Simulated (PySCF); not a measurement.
Lowest empty level (eV) of eight silicon and germanium compounds: PBE beside CAM-B3LYP, computed with PySCF for isolated molecules in the bases named; differences from unrounded values. The eight are the first of their class met in an unordered collection, after screening for sound electronic states; none was chosen by its value. Each molecule has one DFT geometry for both levels.

```tsv
molecule	basis	CAM-B3LYP
Si(F)(OH)(OMe)(NH2) (CH6FNO2Si), SMILES CO[Si](N)(O)F	def2-TZVP	1.44
Si(H)(PH2)3 (H7P3Si), SMILES P[SiH](P)P	def2-TZVP	0.55
C₄H₇NSi, SMILES C1=C[SiH2]C=NC1	def2-TZVP	0.44
siletan-3-ol (C3H8OSi), SMILES OC1C[SiH2]C1	def2-TZVP	1.31
Si(H)(Me)2(PH2) (C2H9PSi), SMILES C[SiH](C)P	def2-TZVP	1.42
CH9ClN2Si2, SMILES N[SiH2][Si@@](Cl)(N)C	def2-TZVP	0.83
C3H8OSi, SMILES O[C@@H]1[C@H]([SiH3])C1	def2-TZVP	1.78
C₄H₉FSi, SMILES C(=C(\[SiH2]C)F)/C	def2-TZVP	1.07
```

Q: Estimate the PBE values and say how PBE differs from CAM-B3LYP over the set. (An estimate is asked for; the answer gives what the named calculation found.)

A: 
```json
[
 {"molecule": "Si(F)(OH)(OMe)(NH2) (CH6FNO2Si), SMILES CO[Si](N)(O)F", "PBE": "-0.22", "difference": "-1.67"},
 {"molecule": "Si(H)(PH2)3 (H7P3Si), SMILES P[SiH](P)P", "PBE": "-1.27", "difference": "-1.82"},
 {"molecule": "C₄H₇NSi, SMILES C1=C[SiH2]C=NC1", "PBE": "-1.85", "difference": "-2.29"},
 {"molecule": "siletan-3-ol (C3H8OSi), SMILES OC1C[SiH2]C1", "PBE": "-0.40", "difference": "-1.71"},
 {"molecule": "Si(H)(Me)2(PH2) (C2H9PSi), SMILES C[SiH](C)P", "PBE": "-0.37", "difference": "-1.79"},
 {"molecule": "CH9ClN2Si2, SMILES N[SiH2][Si@@](Cl)(N)C", "PBE": "-0.94", "difference": "-1.77"},
 {"molecule": "C3H8OSi, SMILES O[C@@H]1[C@H]([SiH3])C1", "PBE": "0.08", "difference": "-1.70"},
 {"molecule": "C₄H₉FSi, SMILES C(=C(\\[SiH2]C)F)/C", "PBE": "-0.98", "difference": "-2.05"}
]
```
PBE lies below CAM-B3LYP in 8 and above it in 0 of the eight; the mean signed difference is -1.85 and the largest -2.29 eV.
